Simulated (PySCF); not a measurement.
C₂H₆ClGe (SMILES [CH3][Ge]([CH3])[Cl]), doublet, geometry from GFN2-xTB; WB97X/6-31G* (PySCF).

This input is right and runs as meant.

The PySCF input:
```python
from pyscf import gto, scf, dft

mol = gto.M(
    atom='''
C    -1.462276   -1.385676   -0.241229
Ge    0.023470   -0.181358    0.511144
C     1.791753   -0.923851   -0.227615
Cl   -0.227278    1.623771   -0.662841
H    -2.441708   -0.973166   -0.024113
H    -1.387759   -2.382265    0.179661
H    -1.317974   -1.427427   -1.316897
H     1.659925   -1.039164   -1.299545
H     2.608376   -0.236180   -0.035796
H     2.014982   -1.885293    0.221440
''',
    basis='6-31g*',
    charge=0,
    spin=1,
    verbose=4,
)

mf = dft.UKS(mol)
mf.xc = 'wb97x'
mf.kernel()
mf.analyze()
```

It converges to -2616.75369 Eh.

Edit:
```diff
     atom='''
-C    -1.462276   -1.385676   -0.241229
-Ge    0.023470   -0.181358    0.511144
-C     1.791753   -0.923851   -0.227615
-Cl   -0.227278    1.623771   -0.662841
-H    -2.441708   -0.973166   -0.024113
-H    -1.387759   -2.382265    0.179661
-H    -1.317974   -1.427427   -1.316897
-H     1.659925   -1.039164   -1.299545
-H     2.608376   -0.236180   -0.035796
-H     2.014982   -1.885293    0.221440
+C    -1.46227593   -1.38567636   -0.24122926
+Ge    0.02346958   -0.18135771    0.51114402
+C     1.79175284   -0.92385091   -0.22761516
+Cl   -0.22727828    1.62377093   -0.66284067
+H    -2.44170759   -0.97316624   -0.02411314
+H    -1.38775922   -2.38226495
+H    -1.31797432   -1.42742709   -1.31689746
+H     1.65992525   -1.03916426   -1.29954464
+H     2.60837650   -0.23618025   -0.03579624
+H     2.01498204   -1.88529291    0.22143958
 ''',
```

### Question
What happens when this is run?

### Answer
The z coordinate of atom 6 was lost. The program stops before any SCF cycle: `ValueError: Coordinates error in H    -1.38775922   -2.38226495`.

Edit:
```diff
 mf = dft.UKS(mol)
-mf.xc = 'wb97x'
+mf.xc = 'w9b7x'
 mf.kernel()
```

### Question
Predict the outcome of the edited job.

### Answer
The functional is misspelt as w9b7x. The program stops before any SCF cycle: `KeyError: "LibXCFunctional: name 'W9B7X' not found."`.

Edit:
```diff
 mf.xc = 'wb97x'
+mf.max_cycles = 200
+mf.conv_tol = 1e-2
 mf.kernel()
```

### Question
What happens when this is run?

### Answer
mf.max_cycles is no attribute (max_cycle is), and conv_tol is loose. The run ends without an error and gives nearly the same energy, 58.5 µEh from the correct input's -2616.75369 Eh.

Edit:
```diff
 mf = dft.UKS(mol)
-mf.xc = 'wb97x'
+mf.xc_code = 'wb97x'
 mf.kernel()
```

### Question
Predict the outcome of the edited job.

### Answer
The functional was set on a name that is no attribute, so the default LDA ran. The run ends without an error, but with the wrong result: -2611.32376 Eh against -2616.75369 Eh for the correct input (5.43 Eh). Signs: functional in use LDA,VWN in place of wb97x.
